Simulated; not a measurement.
Reaction (formal exchange of groups at a C–Cl bond): `N=C(N)Cl` + `C[SiH3]` → `C[SiH2]C(=N)N` + HCl

Gas-phase electronic energies from the program, PBE0-D4/def2-TZVP geometries. CCSD(T)/CBS adds triple-zeta CCSD(T) − MP2 to the extrapolated MP2 energy (def2 sets, frozen cores). This one scheme is used for every species. Functionals use def2-TZVPP. One conformer a species, not always the lowest.

Is it downhill or uphill in electronic energy at CCSD(T)/CBS, and by how much? (An estimate is asked.)

The calculation gave: Downhill: ΔE = -0.27 eV.

What do these levels give: r2SCAN, PBE0, CCSD(T)/def2-TZVPP, MP2/def2-QZVPP, SCS-MP2/def2-QZVPP, CCSD/CBS(def2)? (Estimate.)

The program gave: r2SCAN -0.12, PBE0 -0.14, CCSD(T)/def2-TZVPP -0.26, MP2/def2-QZVPP -0.24, SCS-MP2/def2-QZVPP -0.23, CCSD/CBS(def2) -0.28 eV.

Largest T1 diagnostic among the species: 0.013.

The D4 term adds −0.06 eV with B3LYP and −0.04 eV with PBE0; it sums over pairs of atoms, weighted by their polarisabilities, and B3LYP, whose exchange is more repulsive, gets the larger term. From PBE to PBE0 (25 % exact exchange), in def2-TZVPP and without D4, ΔE moves by −0.04 eV.

B3LYP here is the variant with VWN-RPA as its local correlation; programs differ in this.

Wall-clock times of runs on species here (2 to 13 atoms): CCSD(T)/def2-QZVPP single point, 0.95 s on 2 threads; MP2/def2-QZVPP single point (2 runs), 10 to 29 s each on 2 to 4 threads. They ran on Arm Neoverse V1 or Intel Xeon Platinum 8581C (where recorded). Some hosts were shared with other jobs. The program was a development build.
